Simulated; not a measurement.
A set of 12 reactions (bond dissociation), with CCSD(T)/CBS values in kJ/mol:

```
                                                    reaction     ΔE
          `CO[Si](O)([SiH3])Cl` → `CO[Si](O)Cl`• + `[SiH3]`•  347.3
`[SiH3][O][In]([Cl])[Cl]` → `[O][In]([Cl])[Cl]`• + `[SiH3]`•  556.4
                      `[OH][GaH][Cl]` → H• + `[O][GaH][Cl]`•  533.2
    `[CH3][Sn]([OH])([F])[Cl]` → F• + `[CH3][Sn]([OH])[Cl]`•  505.7
                              `BB(C)C` → `C[B]C`• + `[BH2]`•  438.3
                        `F[Si](F)(F)Br` → Br• + `F[Si](F)F`•  447.2
          `[SiH3]N[SiH2][SeH]` → `[SeH]`• + `[SiH2]N[SiH3]`•  363.5
                  `F[SiH2][SiH2]Cl` → F• + `[SiH2][SiH2]Cl`•  625.3
        `B[Si](O)([SiH3])Cl` → `[BH2]`• + `O[Si]([SiH3])Cl`•  357.0
                     `O[SiH2][SiH3]` → H• + `O[SiH2][SiH2]`•  392.7
                    `O[SiH2][SiH3]` → `[SiH3]`• + `O[SiH2]`•  331.5
                        `N#C[SiH](F)F` → H• + `N#C[Si](F)F`•  436.9
```

Isolated molecules relaxed with PBE0-D4/def2-TZVP; ΔE leaves out vibrations. CBS: MP2 limit from def2 TZ/QZ plus the TZ coupled-cluster correction, frozen cores. This one scheme is used for every species, atoms too. Functionals use def2-TZVPP. B3LYP here is the variant with VWN-RPA as its local correlation; programs differ in this. Open shells (•) are unrestricted, without spin–orbit coupling. Spin–orbit coupling would lower the free atoms: a little for F; clearly for Br. Elements past krypton have def2 core potentials. Bonds to Br, Ga, In, Se, Sn are less sure, by a few kJ/mol each and by 10 to 20 or more in all where they break to atoms, as the def2 sets lack core-valence functions. Scalar relativity is left out up to krypton. Each species was taken in one conformer, which may not be the lowest. Close contacts that the SMILES don't draw, and that count in the energies: Cl···B 2.33 Å in `B[Si](O)([SiH3])Cl`.

Question: Give the mean, mean absolute and largest difference (level minus CCSD(T)/CBS, kJ/mol) for: r2SCAN-D4, PBE0-D4, ωB97X-V, B2PLYP, PBE, r2SCAN, PBE0, B3LYP, MP2/def2-TZVPP, SCS-MP2/def2-TZVPP, CCSD/def2-TZVPP, HF/def2-QZVPP, MP2/def2-QZVPP, MP2/CBS(def2). (Estimate.)

Answer: The calculation gave: 
```tsv
level	mean	mean absolute	largest
r2SCAN-D4	-27.0	27.0	-45.3
PBE0-D4	-22.1	22.1	-40.7
ωB97X-V	-5.8	8.4	-20.2
B2PLYP	-19.9	19.9	-29.2
PBE	-25.3	25.3	-50.3
r2SCAN	-28.3	28.3	-47.4
PBE0	-26.5	26.5	-47.3
B3LYP	-30.7	30.7	-50.5
MP2/def2-TZVPP	-2.4	10.4	20.5
SCS-MP2/def2-TZVPP	-5.5	6.7	-16.5
CCSD/def2-TZVPP	-21.2	21.2	-33.2
HF/def2-QZVPP	-124.7	124.7	-164.7
MP2/def2-QZVPP	5.9	12.6	32.9
MP2/CBS(def2)	11.8	15.3	40.6
```

The largest T1 diagnostic in the set is 0.016, for `N#C[Si](F)F`• (customary mark 0.045).

CCSD(T)/CBS is a level of theory with its own doubt, and the functionals carry their triple-zeta basis error, so these figures describe this set and don't rank the functionals.

Wall times of runs on species here (2 to 13 atoms): PBE0-D4/def2-TZVPP single point (26 runs), 0.45 to 8.5 s each on 2 to 4 threads, plus one NVIDIA H100 GPU for one of the runs; r2SCAN-D4/def2-TZVPP single point (26 runs), 1.1 to 11 s each on 2 to 4 threads, plus one NVIDIA H100 GPU for one of the runs; CCSD(T)/def2-QZVPP single point (7 runs), 5.5 s to 2.7 min each on 2 threads, plus one NVIDIA H100 GPU for 4 of the runs; MP2/def2-QZVPP single point (19 runs), 3.6 to 45 s each on 2 to 4 threads, plus one NVIDIA H100 GPU for 2 of the runs; CCSD(T)/def2-TZVPP single point (26 runs), 1.4 s to 6 min each on 2 to 4 threads, plus one NVIDIA H100 GPU for 7 of the runs; PBE0-D4/def2-TZVP vibrational analysis (21 runs), 1.7 s to 2.6 min each on 2 to 4 threads. They ran on various AMD EPYC, Arm Neoverse and Intel Xeon processors (where recorded). Some hosts and some GPUs were shared, and the program was a development build.
